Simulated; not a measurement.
Basis-set extrapolation for `C[Si]1([AlH2])CC1` (PBE0-D4/def2-TZVP geometry, frozen core). Multiplicity 1, RHF reference.

```json
{"": "HF", "def2-TZVPP": "-649.708117", "def2-QZVPP": "-649.729311"}
{"": "MP2 correlation", "def2-TZVPP": "-0.724805", "def2-QZVPP": "-0.771413"}
{"": "CCSD(T) correlation", "def2-TZVPP": "-0.816987", "def2-QZVPP": "not run"}
```

Energies in hartree. Use E(X) = E(∞) + A·exp(−7.88·√X) for Hartree–Fock and E(X) = E(∞) + B·X^(−2.97) for correlation, with X = 3 and 4, and add CCSD(T) minus MP2 of the smaller set to the MP2 limit.

**Question.** What is the CCSD(T) energy at the basis-set limit?

**Answer.** HF limit: -649.729311 + (-0.021194) × 0.13774 = -649.73223. MP2 limit: -0.771413 + (-0.046608) × 0.74074 = -0.80594. Higher-order term: -0.816987 − (-0.724805) = -0.09218. Total: -650.63035 hartree, 276.3 kJ/mol below CCSD(T)/def2-TZVPP.

Wall-clock times of runs on this molecule (14 atoms): PBE0-D4/def2-TZVPP single point, 4.6 s; CCSD(T)/def2-TZVPP single point, 16 min. They ran on 4 threads of Arm Neoverse V1. The hosts were shared with other jobs. The program was a development build.
